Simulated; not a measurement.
Consider the formal exchange of groups at the In–N bond: `[NH2][In]([NH2])[Br]` + CH₄ → `[CH3][In]([NH2])[Br]` + NH₃.

Calculated with an electronic-structure code (gas phase, PBE0-D4/def2-TZVP geometries, no zero-point term in ΔE). CCSD(T)/CBS adds triple-zeta CCSD(T) − MP2 to the extrapolated MP2 energy (def2 sets, frozen cores). This one scheme is used for every species. DFT in def2-TZVPP. B3LYP here is the variant with VWN-RPA as its local correlation; programs differ in this. Elements past krypton have def2 core potentials. For Br, In outer-core shells are correlated without core-valence functions, which leaves a few kJ/mol of doubt a bond. Scalar relativity is left out up to krypton. One conformer a species, not always the lowest.

```tsv
level	ΔE (kcal/mol)	difference from CCSD(T)/CBS
BLYP-D4	5.3	0.5
B3LYP-D4	4.9	0.1
r2SCANh-D4	4.6	-0.2
r2SCAN0-D4	4.3	-0.5
ωB97X-V	4.8	0.0
PBE	4.2	-0.6
CAM-B3LYP	5.1	0.3
MP2/def2-SVP	6.4	1.6
CCSD(T)/def2-SVP	6.0	1.2
CCSD/CBS(def2)	4.7	-0.1
CCSD(T)/CBS	4.8	0
```

Task: What do rigid-rotor, harmonic-oscillator terms from PBE0-D4/def2-TZVP frequencies (298.15 K, 1 bar) make of the CCSD(T)/CBS value? (Best estimate.)

Result: The calculation gave: ΔZPE = +0.1 kcal/mol, ΔH = +5.2 kcal/mol, ΔS = 20 J/(mol·K), ΔG = +3.7 kcal/mol. Modes under 50 cm⁻¹ make the entropy rough.

Largest T1 diagnostic among the species: 0.012.

Leaving LDA and LC-ωPBE aside and taking each functional with its dispersion term where it has one, the values, not all of them listed here, spread over 1.5 kcal/mol, from HSE06-D4 to B97M-V. In def2-TZVPP, CCSD(T) changes the Hartree–Fock value by −1.1 kcal/mol (the triples alone add +0.1 kcal/mol) and MP2 changes it by −1.2 kcal/mol.

CCSD(T)/CBS has its own doubt, a few kJ/mol and more with outer-core shells, so smaller differences from it don't rank the levels.

Wall-clock times of runs on species here (4 to 9 atoms): LC-wPBE/def2-TZVPP single point, 0.75 s on 2 threads; B3LYP-D4/def2-TZVPP single point (4 runs), 0.4 to 2.8 s each on 2 to 4 threads; CCSD(T)/def2-SVP single point (4 runs), 0.2 to 8.5 s each on 2 to 4 threads; PBE0-D4/def2-TZVP vibrational analysis (4 runs), 1.7 to 83 s each on 2 to 4 threads. They ran on AMD EPYC 7R13 or Intel Xeon 6975P-C (where recorded). Some hosts were shared, so the times are rough. The program was a development build.
